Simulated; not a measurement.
Results at the PBE0-D4/def2-TZVP geometry: HOMO–LUMO gap (B3LYP/def2-TZVPP) 6.39 eV; HOMO–LUMO gap (PBE0/def2-TZVPP) 6.80 eV; HOMO–LUMO gap (PBE/def2-TZVPP) 4.90 eV.

Each molecule was computed in one conformer, which needn't be the lowest.

Q: Which molecule gave them?
A. `C/C(F)=C(/C)F`
B. `Cc1ccc(F)cc1`
C. `C/C(F)=C(\F)C(F)(F)F`
D. `FCc1ccccc1`

A: D. The others give `C/C(F)=C(\F)C(F)(F)F`: 7.00, 7.47, 5.12; `C/C(F)=C(/C)F`: 7.10, 7.57, 5.28; `Cc1ccc(F)cc1`: 6.02, 6.42, 4.50.

B3LYP here is the variant with VWN-RPA as its local correlation; programs differ in this.

Wall times of runs on species here: PBE0-D4/def2-TZVP vibrational analysis (4 runs), 2.2 to 10 min each. They ran on 2 to 4 threads of AMD EPYC 7R13 or Arm Neoverse V1, plus one NVIDIA H100 GPU for 2 of the runs. Shared hosts and GPUs; development build.
